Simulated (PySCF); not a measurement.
In(Me)(Vi)(NMe2), C5H12InN, SMILES C=[CH][In]([CH3])[N](C)C (GFN2-xTB optimised geometry):

```
19

In    -0.853     0.718     0.000
C     -1.977     2.699     0.000
H     -2.964     2.572    -0.440
H     -1.407     3.424    -0.579
H     -2.080     3.056     1.024
C     -1.625    -1.383    -0.035
C     -0.763    -2.382    -0.073
H     -2.695    -1.572    -0.024
H     -1.067    -3.424    -0.094
H      0.304    -2.196    -0.085
N      1.319     0.718     0.000
C      1.878     1.186     1.247
C      1.867     1.465    -1.107
H      2.964     1.031     1.247
H      1.698     2.260     1.432
H      1.442     0.612     2.070
H      1.681     2.551    -1.039
H      2.954     1.321    -1.149
H      1.430     1.094    -2.039
```

Computed with PBE0/def2-SVP, def2 effective core potentials past Kr (PySCF).

### Question
What are the frontier orbital energies and the dipole moment?

### Answer
HOMO-2 -7.67 eV, HOMO-1 -7.13 eV, HOMO -5.32 eV, LUMO -1.31 eV, LUMO+1 -0.32 eV; dipole moment 1.42 D.
